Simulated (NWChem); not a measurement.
System: AlH5SO; SMILES of its parts S.[OH][AlH2]

```xyz
8

Al     0.7468    -0.8839    -0.0310
H      1.1405    -1.1441    -1.5550
H      1.8306    -0.7947     1.1315
O     -0.8674    -1.2807     0.4738
H     -1.4498    -1.8317    -0.0520
S      0.1295     1.6723    -0.0551
H     -1.0699     1.1806     0.3403
H      0.5330     1.8950     1.2153
```
Atoms are numbered in this order, from 1.

All runs use the structure optimised with PBE0/def2-SVP.

### Question
Give the principal values of the shielding tensors (ppm) of Al1, O4, S6 from Hartree-Fock/6-31G* (spherical d), GIAO (NWChem), with their diamagnetic and paramagnetic parts as GIAO splits them.

### Answer
```csv
atom,σ11,σ22,σ33,isotropic,diamagnetic,paramagnetic
Al1,466.6,522.7,551.4,513.6,793.5,-280.0
O4,266.1,314.4,338.5,306.4,393.6,-87.3
S6,559.3,686.8,825.3,690.4,1056.1,-365.7
```
